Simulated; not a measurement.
Two isomers of C3H8OSi: A = `C1C[SiH2]CO1`, B = `C[Si]1(C)CO1`.

Gas-phase electronic energies from the program, PBE0-D4/def2-TZVP geometries. CCSD(T)/CBS adds triple-zeta CCSD(T) − MP2 to the extrapolated MP2 energy (def2 sets, frozen cores). DFT in def2-TZVPP.

A:

Z-matrix (Å, degrees):
```
C
O 1 1.414
C 1 1.532 2 110.2
H 1 1.101 2 109.9 3 121.1
H 1 1.091 2 106.2 3 -122.3
C 2 1.422 1 110.4 3 -52.9
Si 3 1.886 1 101.8 2 35.1
H 3 1.092 1 110.6 2 -82.0
H 3 1.091 1 112.1 2 157.3
H 6 1.090 2 107.7 1 163.6
H 6 1.100 2 110.6 1 -78.8
H 7 1.489 3 114.3 1 107.6
H 7 1.487 3 113.5 1 -127.1
```

B:

```xyz
13

C     1.004    0.731   -1.285
Si    0.070   -0.122    0.072
C    -1.757   -0.229   -0.230
C     0.774   -0.337    1.721
O     0.793   -1.457    0.750
H     0.646    1.754   -1.425
H     0.875    0.201   -2.233
H     2.070    0.764   -1.052
H    -2.196    0.767   -0.340
H    -2.252   -0.738    0.598
H    -1.964   -0.785   -1.149
H     0.162   -0.555    2.595
H     1.775    0.006    1.979
```

Which is lower in electronic energy at CCSD(T)/CBS, and by how much? (Best estimate.)

Computed: B, by 21.4 kcal/mol.

Give E(B) − E(A) in kcal/mol with CCSD/def2-TZVPP, B2PLYP, PBE0-D4, PBE-D4, ωB97M-V, MP2/def2-TZVPP, BLYP-D4. (An estimate is asked.)

The program gave: CCSD/def2-TZVPP -20.2, B2PLYP -22.3, PBE0-D4 -19.7, PBE-D4 -21.0, ωB97M-V -21.5, MP2/def2-TZVPP -22.7, BLYP-D4 -22.1. None reverses the order clearly.

Does the order hold for the free energy at 298.15 K (harmonic terms from PBE0-D4)? (An estimate is asked.)

The calculation gave: Yes: G(B) − G(A) = -22.8 kcal/mol.

Largest T1 diagnostic: 0.012.

Leaving LDA and LC-ωPBE aside and taking each functional with its dispersion term where it has one, the values, not all of them listed here, spread over 4.8 kcal/mol, from B97M-V to ωB97X-V. LDA lies +4.6 kcal/mol from PBE without D4. From PBE to PBE0 (25 % exact exchange), in def2-TZVPP and without D4, E(B) − E(A) moves by +1.4 kcal/mol.

Wall times of runs on species here (13 atoms): BLYP-D4/def2-TZVPP single point (2 runs), 2 to 3.6 s each; LC-wPBE/def2-TZVPP single point (2 runs), 3 to 4.7 s each; wB97X-V/def2-TZVPP single point (2 runs), 6.5 to 14 s each; B97M-V/def2-TZVPP single point (2 runs), 6.5 to 16 s each; PBE0-D4/def2-TZVP relaxation (2 runs), 34 to 59 s each; CCSD(T)/def2-TZVPP single point (2 runs), 2.9 to 5.8 min each. They ran on 4 threads of Arm Neoverse N1 (where recorded). Some hosts were shared, so the times are rough. The program was a development build.
